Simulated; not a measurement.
Q: Successive ionisation energies (eV) of one element, from differences of total energies of ions in their ground configurations, starting at charge 66: 7546.2, 7711.2, 8470.0, 8615.3, 8758.5, 8947.1, 9095.6, 9241.7, 10158.5, 10321.9, 22555, 22950, 23338, 23862, 24268, 24666, 27568, 27979, 111320, 113062. Method: scalar-relativistic Kohn-Sham, BLYP, spin-polarised, spherical densities, finite nucleus; open shells are filled with parallel spins first (spin-orbit coupling, left out, can overturn this in heavy ions); Fermi nuclear charge, rms radius 5.6915 fm; computed with a radial shooting solver on a logarithmic mesh with Libxc functionals. Which element is it?

A: Radon (Z = 86). The first species listed is Rn66+ in [Ar] 3d2, the last Rn85+ in 1s1.

Time and hardware: 20 timed runs behind this took 0.03 to 0.12 s of wall time each (median 0.08 s), on one thread (processor not recorded).
